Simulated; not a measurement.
Basis sets compared for [Cu(SeMe)2]- (C2H6CuSe2⁻). Total charge -1; singlet. Geometry B3LYP-D4/def2-SVPD. The program on 4 threads of Arm Neoverse N1 on a shared host; times are rough, and most runs start from earlier orbitals.

```csv
atom,x (Å),y (Å),z (Å)
Cu1,1.121,0.071,-0.216
Se2,0.652,0.391,-2.462
C3,-0.691,-1.059,-2.712
H4,-0.230,-2.044,-2.563
H5,-1.088,-1.001,-3.735
H6,-1.520,-0.945,-2.001
Se7,1.556,-0.252,2.037
C8,0.235,1.030,2.799
H9,0.484,2.059,2.510
H10,0.258,0.951,3.896
H11,-0.778,0.797,2.446
```

| level | functions | energy (Eh) | HOMO (eV) | LUMO (eV) | wall time |
| --- | --- | --- | --- | --- | --- |
| PBE-D4/def2-SVPD | 204 | -6521.6653 | -0.38 | 2.61 | 6 s |
| PBE0-D4/def2-SVPD | 204 | -6521.8336 | -1.52 | 3.16 | 11 s |

Problem. Estimate the rows for PBE-D4/def2-TZVPD, PBE0-D4/def2-TZVPD (with forces).

Solution. 
```tsv
level	functions	energy (Eh)	HOMO (eV)	LUMO (eV)	wall time
PBE-D4/def2-TZVPD	290	-6522.5768	-0.41	2.47	9 s
PBE0-D4/def2-TZVPD (with forces)	290	-6522.7354	-1.55	2.99	27 s
```
